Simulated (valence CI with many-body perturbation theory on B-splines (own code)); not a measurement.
## Th50+ in brief

Calculated by valence CI with perturbative core correlation (CI+MBPT): four valence electrons over a frozen Dirac-Fock core [Kr], radial functions for each j: 7 s, 7 p, 8 d, 6 f, 4 g, 1 h, with the one-electron correlation potential Σ1, the two-electron term Σ2, the three-electron term Σ3, Breit, model QED; selected CI, second order for the rest, scaled by the run's own slope (own B-spline code, finite nucleus).

The last digits are not significant, and no measured levels were compared; by estimate large intervals hold to a few tenths of a per cent, small ones and those within an open d or f shell to about a per cent. Excitations out of the core, of the other parity, are not computed and may begin above about 177 eV (a cautious bound); beyond it only levels of the ground parity were kept, without lifetimes.

Levels are named by their leading jj configuration (3d3/2^4 stands for four electrons in 3d with j = 3/2), which in mixed levels can hold well under half, so a name can repeat and another be missing.

Rates and lifetimes use the calculated energies. Strong lines usually hold to 10 to 20 %, long lifetimes can be off by a factor of two.

What is the ground level?

(4d3/2^4) J=0, composition 61 % 4d⁴ ³P + 24 % 4d⁴ ⁵D + 15 % 4d⁴ ¹S.

What is the ionisation energy?

2865.6 eV; NIST lists 2864 ± 4 eV (theoretical).

How well does LS coupling describe the low levels?

Among the lowest 20 levels the leading LS term, summed over configurations, holds 49 % on average. For single configurations the figures are 49 % in LS and 98 % in jj coupling. Terms mix most in the J = 2 level at 55.15 eV, where the leading one holds 27 %.

Name the longest-lived excited levels whose lifetime is computed, and their main decay.

(4d3/2^2 4d5/2^2) J=6 at 105.34 eV lives 3.08 ms, mostly by E2 to (4d3/2^3 4d5/2) J=4. The lifetime of (4d3/2^3 4d5/2) J=4 is too uncertain to give, and may be longer. The lifetime of (4d3/2^3 4d5/2) J=3 is too uncertain to give, and may be longer.

The calculation behind this needed 74 s (wall time) on one thread of Intel Xeon at 2.3 GHz. The host was shared, so the time is rough.
